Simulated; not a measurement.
The numbers below are computed, except where a source is named.
Exchange energies: the exact (Fock) value of the Kohn-Sham orbitals and density-functional approximations, as 100 (|E| - |E exact|)/|E exact|, negative where the magnitude is too small. Species: Fe11+ [Ne] 3s2 3p3; Te+ [Kr] 4d10 5s2 5p3; Og [Rn] 5f14 6d10 7s2 7p6. Code: a radial shooting solver on a logarithmic mesh with Libxc functionals. Model: non-relativistic Kohn-Sham, exchange-only B88, spin-polarised, spherical densities, point nucleus. Every spin shell is full or empty, so the densities are truly spherical. Functionals are evaluated on that one density, not self-consistently.

functional	Fe11+	Te+	Og
exact (hartree)	-45.8973	-168.555	-645.709
LDA	-7.38	-4.79	-3.22
PBE	-0.53	-0.43	-0.36
revPBE	-0.16	-0.30	-0.30
PW86	+0.36	-0.22	-0.54
OPTX	+0.27	+1.26	+2.29
WC	-1.44	-0.86	-0.56
B86b	+0.06	-0.02	-0.07
G96	+0.19	+0.34	+0.45
SCAN	+0.25	+0.16	-0.09
MVS	-0.28	+0.06	-0.02

Run times: 3 timed runs behind this took 0.17 to 0.53 s of wall time each, on one thread (processor not recorded).
